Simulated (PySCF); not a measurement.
Calculation: PySCF with TPSSh-D3(BJ)/def2-TZVP // BP86-D3(BJ)/def2-SVP. Gas-phase values, no solvent. One relaxed conformer stands for a flexible species; it need not be the lowest. 

Reference species: [Mo(CO)6] (neutral, multiplicity 1).

```yaml
HOMO: -6.86 eV
HOMO–LUMO gap: 4.36 eV
LUMO: -2.50 eV
```

Changed species: [Mo(CO)5(O(CH3)2)] (L = O(CH3)2; the reference has L = CO).

### Question
What does the change do to the HOMO, HOMO–LUMO gap and LUMO?

### Answer
the HOMO rises by 0.97 eV, to -5.89 eV; the HOMO–LUMO gap falls by 1.07 eV, to 3.29 eV; the LUMO falls by 0.11 eV, to -2.61 eV.
